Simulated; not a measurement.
Nudged elastic band run: FH₈NO₃PTa

Input file:

```yaml
crystal:
  periodic: [false, false, false]
  atoms:
    - { symbol: Ta, position_ang: [0.074326, 0.571947, 0.667495] }
    - { symbol: O, position_ang: [1.371384, 1.930576, 0.371397] }
    - { symbol: H, position_ang: [2.228211, 2.239315, 0.138811] }
    - { symbol: "N", position_ang: [-0.025965, 1.022189, 2.587247] }
    - { symbol: H, position_ang: [-0.590687, 0.521185, 3.247229] }
    - { symbol: H, position_ang: [0.432209, 1.810308, 3.005399] }
    - { symbol: F, position_ang: [1.382045, -0.667667, -0.001352] }
    - { symbol: O, position_ang: [-1.260508, 1.404392, -0.406292] }
    - { symbol: H, position_ang: [-2.156185, 1.149626, -0.563544] }
    - { symbol: O, position_ang: [-1.004713, -0.978936, 0.967483] }
    - { symbol: H, position_ang: [-0.935231, -1.921693, 0.983484] }
    - { symbol: P, position_ang: [0.965092, -4.003731, 0.494692] }
    - { symbol: H, position_ang: [1.441832, -3.829608, -0.819396] }
    - { symbol: H, position_ang: [1.203016, -5.394369, 0.563952] }
    - { symbol: H, position_ang: [2.153273, -3.611936, 1.143595] }
basis:
  gaussian: { orbitals: def2-SVP }
hamiltonian:
  xc: hf
neb:
  order_check: false
  images: 7
  f_tol: 0.03
  max_iterations: 60
  final_atoms:
    - { symbol: Ta, position_ang: [-0.35352559, -0.60750239, 0.50700268] }
    - { symbol: O, position_ang: [1.87134486, 0.17113686, 0.01826666] }
    - { symbol: H, position_ang: [2.52983706, -0.04739084, 0.66407628] }
    - { symbol: "N", position_ang: [-0.01305039, -0.04504549, 2.40248359] }
    - { symbol: H, position_ang: [0.32304032, -0.5940364, 3.17133397] }
    - { symbol: H, position_ang: [-0.20053861, 0.89356871, 2.70793995] }
    - { symbol: F, position_ang: [0.11095995, -1.2055388, -1.26928998] }
    - { symbol: O, position_ang: [-0.69522927, 1.20442904, 0.03774438] }
    - { symbol: H, position_ang: [-0.26054104, 2.01959324, -0.15140201] }
    - { symbol: O, position_ang: [-2.04955631, -1.37883359, 0.56580237] }
    - { symbol: H, position_ang: [-2.76644325, -1.71409957, 1.07659058] }
    - { symbol: P, position_ang: [0.97232205, -2.76160228, 1.40186079] }
    - { symbol: H, position_ang: [1.49768892, -3.27826528, 0.19637069] }
    - { symbol: H, position_ang: [2.18300041, -2.17503239, 1.8510569] }
    - { symbol: H, position_ang: [2.12878988, -0.2397828, -0.79963685] }
  initial_path:
    images:
      - { positions_ang: [[0.074326, 0.571947, 0.667495], [1.371384, 1.930576, 0.371397], [2.228211, 2.239315, 0.138811], [-0.025965, 1.022189, 2.587247], [-0.590687, 0.521185, 3.247229], [0.432209, 1.810308, 3.005399], [1.382045, -0.667667, -0.001352], [-1.260508, 1.404392, -0.406292], [-2.156185, 1.149626, -0.563544], [-1.004713, -0.978936, 0.967483], [-0.935231, -1.921693, 0.983484], [0.965092, -4.003731, 0.494692], [1.441832, -3.829608, -0.819396], [1.203016, -5.394369, 0.563952], [2.153273, -3.611936, 1.143595]] }
      - { positions_ang: [[0.05924233, 0.42866446, 0.49893364], [1.62240911, 1.48134901, 0.31399618], [2.34461201, 1.58044471, 0.33922836], [-0.04911882, 0.75320478, 2.47756937], [-0.52908054, 0.15003254, 3.09632874], [0.33466734, 1.56526436, 2.93183227], [1.06964537, -0.48930415, -0.48414881], [-1.21897306, 1.47511793, -0.31315543], [-2.02450244, 1.30046947, -0.21758916], [-0.97613439, -1.18535162, 0.69902164], [-1.09668871, -1.9103762, 0.89438801], [0.95996477, -3.5643057, 0.72703345], [1.14098974, -3.72304386, -0.36408854], [1.48524324, -4.65149842, 0.71755573], [2.15582303, -2.96906931, 1.06329455]] }
      - { positions_ang: [[0.04415866, 0.28538192, 0.33037228], [1.87343422, 1.03212203, 0.25659536], [2.46101302, 0.92157441, 0.53964571], [-0.07227263, 0.48422056, 2.36789174], [-0.46747409, -0.22111991, 2.94542848], [0.23712568, 1.32022071, 2.85826555], [0.75724574, -0.3109413, -0.96694561], [-1.17743811, 1.54584386, -0.22001886], [-1.89281987, 1.45131295, 0.12836568], [-0.94755578, -1.39176725, 0.43056028], [-1.25814642, -1.8990594, 0.80529202], [0.95483754, -3.1248804, 0.9593749], [0.84014747, -3.61647972, 0.09121892], [1.76747049, -3.90862784, 0.87115946], [2.15837307, -2.32620262, 0.98299409]] }
      - { positions_ang: [[0.02907499, 0.14209938, 0.16181092], [2.12445933, 0.58289504, 0.19919454], [2.57741404, 0.26270412, 0.74006307], [-0.09542645, 0.21523634, 2.25821411], [-0.40586763, -0.59227237, 2.79452822], [0.13958402, 1.07517707, 2.78469882], [0.44484612, -0.13257845, -1.44974242], [-1.13590317, 1.61656978, -0.12688229], [-1.76113731, 1.60215642, 0.47432051], [-0.91897717, -1.59818287, 0.16209892], [-1.41960412, -1.88774259, 0.71619603], [0.94971032, -2.68545509, 1.19171635], [0.53930521, -3.50991559, 0.54652638], [2.04969773, -3.16575727, 1.02476319], [2.1609231, -1.68333593, 0.90269364]] }
      - { positions_ang: [[0.01399132, -0.00118315, -0.00675045], [2.37548444, 0.13366806, 0.14179373], [2.69381505, -0.39616618, 0.94048043], [-0.11858027, -0.05374788, 2.14853648], [-0.34426118, -0.96342483, 2.64362796], [0.04204236, 0.83013343, 2.71113209], [0.13244649, 0.0457844, -1.93253922], [-1.09436822, 1.68729571, -0.03374572], [-1.62945474, 1.7529999, 0.82027535], [-0.89039856, -1.8045985, -0.10636244], [-1.58106183, -1.87642579, 0.62710004], [0.94458309, -2.24602979, 1.42405779], [0.23846295, -3.40335145, 1.00183384], [2.33192497, -2.42288669, 1.17836692], [2.16347314, -1.04046924, 0.82239319]] }
      - { positions_ang: [[-0.07788791, -0.15276296, 0.12168783], [2.24944955, 0.14303526, 0.11091196], [2.65282055, -0.30897234, 0.87137939], [-0.0921978, -0.05157228, 2.21202325], [-0.1774358, -0.87107772, 2.77555447], [-0.01860288, 0.84599225, 2.71033406], [0.12707485, -0.2670464, -1.76672691], [-0.99458348, 1.56657904, -0.0158732], [-1.28722632, 1.81964823, 0.57735601], [-1.180188, -1.69815727, 0.06167876], [-1.87740719, -1.83584424, 0.73947267], [0.95151783, -2.37492292, 1.41850854], [0.55326944, -3.37207991, 0.80046806], [2.29469383, -2.36092312, 1.34653942], [2.15480232, -0.84029763, 0.41688568]] }
      - { positions_ang: [[-0.16976714, -0.30434277, 0.25012612], [2.12341465, 0.15240246, 0.08003019], [2.61182606, -0.22177851, 0.80227836], [-0.06581533, -0.04939668, 2.27551003], [-0.01061043, -0.77873061, 2.90748097], [-0.07924813, 0.86185107, 2.70953602], [0.12170322, -0.5798772, -1.6009146], [-0.89479874, 1.44586238, 0.00199933], [-0.94499789, 1.88629657, 0.33443667], [-1.46997743, -1.59171604, 0.22971997], [-2.17375254, -1.79526268, 0.85184531], [0.95845257, -2.50381604, 1.41295929], [0.86807594, -3.34080837, 0.59910227], [2.25746269, -2.29895954, 1.51471191], [2.14613151, -0.64012602, 0.01137817]] }
      - { positions_ang: [[-0.26164636, -0.45592258, 0.3785644], [1.99737976, 0.16176966, 0.04914843], [2.57083156, -0.13458468, 0.73317732], [-0.03943286, -0.04722109, 2.33899681], [0.15621494, -0.68638351, 3.03940747], [-0.13989337, 0.87770989, 2.70873799], [0.11633159, -0.892708, -1.43510229], [-0.79501401, 1.32514571, 0.01987185], [-0.60276947, 1.9529449, 0.09151733], [-1.75976687, -1.48527481, 0.39776117], [-2.47009789, -1.75468113, 0.96421795], [0.96538731, -2.63270916, 1.40741004], [1.18288243, -3.30953682, 0.39773648], [2.22023155, -2.23699597, 1.68288441], [2.1374607, -0.43995441, -0.39412934]] }
      - { positions_ang: [[-0.35352559, -0.60750239, 0.50700268], [1.87134486, 0.17113686, 0.01826666], [2.52983706, -0.04739084, 0.66407628], [-0.01305039, -0.04504549, 2.40248359], [0.32304032, -0.5940364, 3.17133397], [-0.20053861, 0.89356871, 2.70793995], [0.11095995, -1.2055388, -1.26928998], [-0.69522927, 1.20442904, 0.03774438], [-0.26054104, 2.01959324, -0.15140201], [-2.04955631, -1.37883359, 0.56580237], [-2.76644325, -1.71409957, 1.07659058], [0.97232205, -2.76160228, 1.40186079], [1.49768892, -3.27826528, 0.19637069], [2.18300041, -2.17503239, 1.8510569], [2.12878988, -0.2397828, -0.79963685]] }
```

Run as:

```bash
$ dft run input.yaml --threads 4 --pin off --max-ram 5120MiB --backend cpu --events-out ev --progress --plain --runs-dir out
```

Output, in part (warnings, iteration lines):

```
NEB end point (image 0): max|allowed force component| = 1.089e-2 eV/Å (the criterion of neb.relax_end_points is 1.000e-2)
NEB end point (image 8): max|allowed force component| = 2.773e-2 eV/Å (the criterion of neb.relax_end_points is 1.000e-2)
NEB iter   1: max|band force component| = 9.326e1 eV/Å  barrier→ = 20.3278 eV  barrier← = 19.2681 eV  Δτ_max = 0.2000 Å  (415 SCF iters)
NEB iter   2: max|band force component| = 1.634e1 eV/Å  barrier→ = 6.9379 eV  barrier← = 5.8782 eV  Δτ_max = 0.2000 Å  (304 SCF iters)
NEB iter   3: max|band force component| = 9.444e0 eV/Å  barrier→ = 4.6969 eV  barrier← = 3.6372 eV  Δτ_max = 0.2000 Å  (304 SCF iters)
NEB iter   4: max|band force component| = 3.597e0 eV/Å  barrier→ = 3.2083 eV  barrier← = 2.1486 eV  Δτ_max = 0.2000 Å  (300 SCF iters)
NEB iter   5: max|band force component| = 3.190e0 eV/Å  barrier→ = 2.5108 eV  barrier← = 1.4511 eV  Δτ_max = 0.2000 Å  (285 SCF iters)
NEB iter   6: max|band force component| = 2.281e0 eV/Å  barrier→ = 2.5861 eV  barrier← = 1.5265 eV  Δτ_max = 0.2000 Å  (292 SCF iters)
NEB iter   7: max|band force component| = 2.734e0 eV/Å  barrier→ = 2.7238 eV  barrier← = 1.6642 eV  Δτ_max = 0.1023 Å  (286 SCF iters)
NEB iter   8: max|band force component| = 1.185e0 eV/Å  barrier→ = 2.5918 eV  barrier← = 1.5321 eV  Δτ_max = 0.2000 Å  (274 SCF iters)
NEB iter   9: max|band force component| = 1.212e0 eV/Å  barrier→ = 2.2798 eV  barrier← = 1.2202 eV  Δτ_max = 0.1007 Å  (290 SCF iters)
NEB iter  10: max|band force component| = 7.271e-1 eV/Å  barrier→ = 2.0501 eV  barrier← = 0.9905 eV  Δτ_max = 0.1014 Å  (275 SCF iters)
NEB iter  11: max|band force component| = 5.281e-1 eV/Å  barrier→ = 1.8686 eV  barrier← = 0.8089 eV  CI = image 5  Δτ_max = 0.1011 Å  (276 SCF iters)
NEB iter  12: max|band force component| = 5.489e-1 eV/Å  barrier→ = 1.7715 eV  barrier← = 0.7118 eV  CI = image 5  Δτ_max = 0.1010 Å  (274 SCF iters)
NEB iter  13: max|band force component| = 4.511e-1 eV/Å  barrier→ = 1.6549 eV  barrier← = 0.5952 eV  CI = image 5  Δτ_max = 0.1007 Å  (276 SCF iters)
NEB iter  14: max|band force component| = 4.748e-1 eV/Å  barrier→ = 1.6039 eV  barrier← = 0.5442 eV  CI = image 5  Δτ_max = 0.1011 Å  (276 SCF iters)
NEB iter  15: max|band force component| = 4.726e-1 eV/Å  barrier→ = 1.5567 eV  barrier← = 0.4970 eV  CI = image 5  Δτ_max = 0.1006 Å  (279 SCF iters)
NEB iter  16: max|band force component| = 4.596e-1 eV/Å  barrier→ = 1.5156 eV  barrier← = 0.4559 eV  CI = image 5  Δτ_max = 0.2000 Å  (280 SCF iters)
NEB iter  17: max|band force component| = 7.393e-1 eV/Å  barrier→ = 1.4917 eV  barrier← = 0.4320 eV  CI = image 6  Δτ_max = 0.1010 Å  (278 SCF iters)
NEB iter  18: max|band force component| = 6.581e-1 eV/Å  barrier→ = 1.4599 eV  barrier← = 0.4003 eV  CI = image 6  Δτ_max = 0.1021 Å  (281 SCF iters)
NEB iter  19: max|band force component| = 4.466e-1 eV/Å  barrier→ = 1.3961 eV  barrier← = 0.3364 eV  CI = image 5  Δτ_max = 0.1011 Å  (281 SCF iters)
NEB iter  20: max|band force component| = 4.975e-1 eV/Å  barrier→ = 1.3889 eV  barrier← = 0.3293 eV  CI = image 5  Δτ_max = 0.0507 Å  (280 SCF iters)
NEB iter  21: max|band force component| = 2.642e-1 eV/Å  barrier→ = 1.3919 eV  barrier← = 0.3322 eV  CI = image 5  Δτ_max = 0.1008 Å  (286 SCF iters)
NEB iter  22: max|band force component| = 7.025e-1 eV/Å  barrier→ = 1.4373 eV  barrier← = 0.3776 eV  CI = image 5  Δτ_max = 0.0505 Å  (279 SCF iters)
NEB iter  23: max|band force component| = 9.014e-1 eV/Å  barrier→ = 1.4461 eV  barrier← = 0.3864 eV  CI = image 5  Δτ_max = 0.0999 Å  (286 SCF iters)
NEB iter  24: max|band force component| = 1.062e0 eV/Å  barrier→ = 1.4565 eV  barrier← = 0.3968 eV  CI = image 5  Δτ_max = 0.2000 Å  (284 SCF iters)
NEB iter  25: max|band force component| = 9.563e-1 eV/Å  barrier→ = 1.4224 eV  barrier← = 0.3627 eV  CI = image 5  Δτ_max = 0.2000 Å  (291 SCF iters)
NEB iter  26: max|band force component| = 7.119e-1 eV/Å  barrier→ = 1.3668 eV  barrier← = 0.3072 eV  CI = image 5  Δτ_max = 0.2000 Å  (266 SCF iters)
NEB iter  27: max|band force component| = 3.079e-1 eV/Å  barrier→ = 1.3338 eV  barrier← = 0.2741 eV  CI = image 5  Δτ_max = 0.2000 Å  (280 SCF iters)
NEB iter  28: max|band force component| = 5.618e-1 eV/Å  barrier→ = 1.3054 eV  barrier← = 0.2457 eV  CI = image 5  Δτ_max = 0.1014 Å  (277 SCF iters)
NEB iter  29: max|band force component| = 3.929e-1 eV/Å  barrier→ = 1.2896 eV  barrier← = 0.2299 eV  CI = image 5  Δτ_max = 0.1008 Å  (282 SCF iters)
NEB iter  30: max|band force component| = 3.189e-1 eV/Å  barrier→ = 1.2706 eV  barrier← = 0.2109 eV  CI = image 5  Δτ_max = 0.1003 Å  (280 SCF iters)
NEB iter  31: max|band force component| = 3.060e-1 eV/Å  barrier→ = 1.2554 eV  barrier← = 0.1958 eV  CI = image 5  Δτ_max = 0.0854 Å  (283 SCF iters)
NEB iter  32: max|band force component| = 1.614e-1 eV/Å  barrier→ = 1.2435 eV  barrier← = 0.1838 eV  CI = image 5  Δτ_max = 0.0426 Å  (287 SCF iters)
NEB iter  33: max|band force component| = 1.019e-1 eV/Å  barrier→ = 1.2365 eV  barrier← = 0.1768 eV  CI = image 5  Δτ_max = 0.0429 Å  (289 SCF iters)
NEB iter  34: max|band force component| = 1.017e-1 eV/Å  barrier→ = 1.2309 eV  barrier← = 0.1712 eV  CI = image 5  Δτ_max = 0.0428 Å  (289 SCF iters)
NEB iter  35: max|band force component| = 6.079e-1 eV/Å  barrier→ = 1.2269 eV  barrier← = 0.1672 eV  CI = image 7  Δτ_max = 0.0427 Å  (289 SCF iters)
NEB iter  36: max|band force component| = 6.021e-1 eV/Å  barrier→ = 1.2356 eV  barrier← = 0.1759 eV  CI = image 7  Δτ_max = 0.0873 Å  (287 SCF iters)
NEB iter  37: max|band force component| = 6.358e-1 eV/Å  barrier→ = 1.2778 eV  barrier← = 0.2181 eV  CI = image 5  Δτ_max = 0.0433 Å  (280 SCF iters)
NEB iter  38: max|band force component| = 5.599e-1 eV/Å  barrier→ = 1.2541 eV  barrier← = 0.1944 eV  CI = image 5  Δτ_max = 0.0864 Å  (281 SCF iters)
NEB iter  39: max|band force component| = 9.590e-1 eV/Å  barrier→ = 1.2452 eV  barrier← = 0.1855 eV  CI = image 7  Δτ_max = 0.0854 Å  (279 SCF iters)
NEB iter  40: max|band force component| = 3.385e-1 eV/Å  barrier→ = 1.2780 eV  barrier← = 0.2183 eV  CI = image 5  Δτ_max = 0.1729 Å  (282 SCF iters)
NEB iter  41: max|band force component| = 7.125e-1 eV/Å  barrier→ = 1.2664 eV  barrier← = 0.2067 eV  CI = image 7  Δτ_max = 0.0856 Å  (288 SCF iters)
NEB iter  42: max|band force component| = 3.172e-1 eV/Å  barrier→ = 1.2462 eV  barrier← = 0.1865 eV  CI = image 5  Δτ_max = 0.1541 Å  (283 SCF iters)
NEB iter  43: max|band force component| = 5.301e-1 eV/Å  barrier→ = 1.2349 eV  barrier← = 0.1752 eV  CI = image 7  Δτ_max = 0.0785 Å  (281 SCF iters)
NEB iter  44: max|band force component| = 3.058e-1 eV/Å  barrier→ = 1.2416 eV  barrier← = 0.1819 eV  CI = image 7  Δτ_max = 0.0778 Å  (283 SCF iters)
NEB iter  45: max|band force component| = 4.065e-1 eV/Å  barrier→ = 1.2438 eV  barrier← = 0.1842 eV  CI = image 7  Δτ_max = 0.0782 Å  (285 SCF iters)
NEB iter  46: max|band force component| = 2.068e-1 eV/Å  barrier→ = 1.2424 eV  barrier← = 0.1827 eV  CI = image 7  Δτ_max = 0.1548 Å  (286 SCF iters)
NEB iter  47: max|band force component| = 5.887e-1 eV/Å  barrier→ = 1.2407 eV  barrier← = 0.1811 eV  CI = image 7  Δτ_max = 0.0793 Å  (283 SCF iters)
NEB iter  48: max|band force component| = 4.455e-1 eV/Å  barrier→ = 1.2398 eV  barrier← = 0.1801 eV  CI = image 7  Δτ_max = 0.0795 Å  (285 SCF iters)
NEB iter  49: max|band force component| = 3.931e-1 eV/Å  barrier→ = 1.2386 eV  barrier← = 0.1789 eV  CI = image 7  Δτ_max = 0.0782 Å  (284 SCF iters)
NEB iter  50: max|band force component| = 3.129e-1 eV/Å  barrier→ = 1.2374 eV  barrier← = 0.1777 eV  CI = image 7  Δτ_max = 0.0774 Å  (285 SCF iters)
NEB iter  51: max|band force component| = 2.116e-1 eV/Å  barrier→ = 1.2366 eV  barrier← = 0.1770 eV  CI = image 7  Δτ_max = 0.0531 Å  (288 SCF iters)
NEB iter  52: max|band force component| = 1.557e-1 eV/Å  barrier→ = 1.2353 eV  barrier← = 0.1757 eV  CI = image 7  Δτ_max = 0.0549 Å  (285 SCF iters)
NEB iter  53: max|band force component| = 6.196e-2 eV/Å  barrier→ = 1.2335 eV  barrier← = 0.1738 eV  CI = image 7  Δτ_max = 0.0368 Å  (287 SCF iters)
NEB iter  54: max|band force component| = 6.706e-2 eV/Å  barrier→ = 1.2325 eV  barrier← = 0.1728 eV  CI = image 7  Δτ_max = 0.0184 Å  (289 SCF iters)
NEB iter  55: max|band force component| = 4.072e-2 eV/Å  barrier→ = 1.2316 eV  barrier← = 0.1719 eV  CI = image 7  Δτ_max = 0.0185 Å  (294 SCF iters)
NEB iter  56: max|band force component| = 7.167e-2 eV/Å  barrier→ = 1.2309 eV  barrier← = 0.1712 eV  CI = image 7  Δτ_max = 0.0092 Å  (290 SCF iters)
NEB iter  57: max|band force component| = 4.238e-2 eV/Å  barrier→ = 1.2304 eV  barrier← = 0.1707 eV  CI = image 7  Δτ_max = 0.0092 Å  (290 SCF iters)
NEB iter  58: max|band force component| = 4.314e-2 eV/Å  barrier→ = 1.2300 eV  barrier← = 0.1703 eV  CI = image 7  Δτ_max = 0.0092 Å  (293 SCF iters)
NEB iter  59: max|band force component| = 4.164e-2 eV/Å  barrier→ = 1.2296 eV  barrier← = 0.1699 eV  CI = image 7  Δτ_max = 0.0092 Å  (268 SCF iters)
NEB iter  60: max|band force component| = 4.173e-2 eV/Å  barrier→ = 1.2292 eV  barrier← = 0.1695 eV  CI = image 7  Δτ_max = 0.0092 Å  (294 SCF iters)
Error: NEB band did not converge after 60 iterations: max|band force component| = 4.17e-2 eV/Å (threshold 3.0e-2); raise `neb.max_iterations` in a new run, which can start from the last band evaluated (`neb.initial_path`, with `crystal.atoms` and `neb.final_atoms` set to its first and last images), …
```

The run ended unconverged. The band didn't meet its force threshold, so its energies are provisional: the largest band force was still 0.04 eV/Å, and over the last iterations the top stayed at 1.23 eV. Neighbouring images lie up to 2.0 Å apart, so the band is torn or far too coarse. The orbitals stay closed-shell, which can raise the energy where a bond breaks towards radicals; this wasn't checked here.

Final band (atoms are numbered from 1 in the order of the input):

```csv
image,path coordinate (Å),energy (eV),P12–H15 (Å),Ta1–P12 (Å),O2–H15 (Å)
0,0.00,0.00,1.41,4.66,5.65
1,2.01,0.03,1.41,4.52,4.75
2,4.01,0.06,1.41,4.47,4.15
3,6.02,0.09,1.41,4.05,3.54
4,8.02,0.38,1.41,2.96,2.56
5,10.03,1.16,2.99,2.66,0.95
6,12.04,1.11,3.07,2.66,0.95
7,14.04,1.23,2.95,2.67,0.95
8,16.08,1.06,3.54,2.68,0.95
```

The run took 14 min on 4 threads of Arm Neoverse V2, with other jobs on the host, peak memory 0.54 GiB.
